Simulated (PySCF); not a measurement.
Spectra and structures to be paired. Level of theory: TDDFT CAM-B3LYP/def2-SVPD, vertical, gas phase, core orbitals frozen in the response (PySCF 2.14.0, density-fitted response routines). Geometries: PBE0-D3(BJ)/def2-SVP; one conformer of each isolated species. Triplets are in the Tamm–Dancoff approximation. Relativistic effects are left out although some hold elements past zinc.

A. `C[CH2][Zn][CH2]C`
B. `CC[O][GeH2][GeH3]`
C. `C#Cc1ccc(F)cc1`
D. `C=C[SiH2]N1C=CC(F)=C1`

Lowest singlet levels (six at most, fewer where fewer were computed) with oscillator strengths:

1. 239 nm (f 0.000); 233 nm (f 0.000); 208 nm (f 0.215); 181 nm (f 0.000); 173 nm (f 0.109); 168 nm (f 0.063); T1 4.98 eV
2. 222 nm (f 0.001); 204 nm (f 0.006); 202 nm (f 0.103); 199 nm (f 0.004); 192 nm (f 0.004); 190 nm (f 0.061); T1 4.12 eV
3. 243 nm (f 0.007); 233 nm (f 0.302); 217 nm (f 0.000); 200 nm (f 0.000); 189 nm (f 0.310); 187 nm (f 0.171)
4. 196 nm (f 0.007); 179 nm (f 0.039); 176 nm (f 0.069); 175 nm (f 0.186); 169 nm (f 0.022); 163 nm (f 0.149); T1 5.83 eV

Question: Which spectrum belongs to which structure?

Answer: 1 = A, 2 = D, 3 = C, 4 = B.
- A: S1 at 5.19 eV, HOMO→LUMO (96%); for S1 the Löwdin share of zinc is 15% in HOMO and 61% in LUMO; HOMO -7.83 and LUMO 0.59 eV; point group C2, 3 of its 6 listed states under f = 0.0005.
- B: S1 at 6.32 eV, HOMO→LUMO+1 (69%), HOMO→LUMO (14%), HOMO→LUMO+2 (11%); Löwdin shares by element: HOMO oxygen 39%, germanium 33%, hydrogen 6% or more (atoms not listed hold the other 22%); LUMO germanium 56%, hydrogen 22% or more (atoms not listed hold the other 22%); HOMO -8.89 and LUMO 0.69 eV.
- C: S1 at 5.10 eV, HOMO→LUMO+1 (68%), HOMO-1→LUMO (29%); Löwdin shares by element: HOMO carbon 63% or more (atoms not listed hold the other 37%); LUMO carbon 55% or more (atoms not listed hold the other 45%); HOMO -8.07 and LUMO -0.08 eV; point group C2v, 2 of its 6 listed states under f = 0.0005.
- D: S1 at 5.60 eV, HOMO→LUMO (97%); Löwdin shares by element: HOMO carbon 70% or more, nitrogen 10% (atoms not listed hold the other 21%); LUMO carbon 66% or more, silicon 11%, hydrogen 6% or more (atoms not listed hold the other 17%); HOMO -7.63 and LUMO 0.34 eV.
A and C have S1 within 0.09 eV of each other; their strongest listed levels stand at 5.97 eV (f 0.215) and 6.58 eV (f 0.310).

Cost: 4 timed runs behind this (TDDFT CAM-B3LYP/def2-SVPD; inputs of 14 to 17 atoms) needed 48 s to 3.9 min of wall time each, on one thread of Arm Neoverse V1 or Arm Neoverse V2 (where recorded). Some hosts were shared with other jobs, which can slow a run.
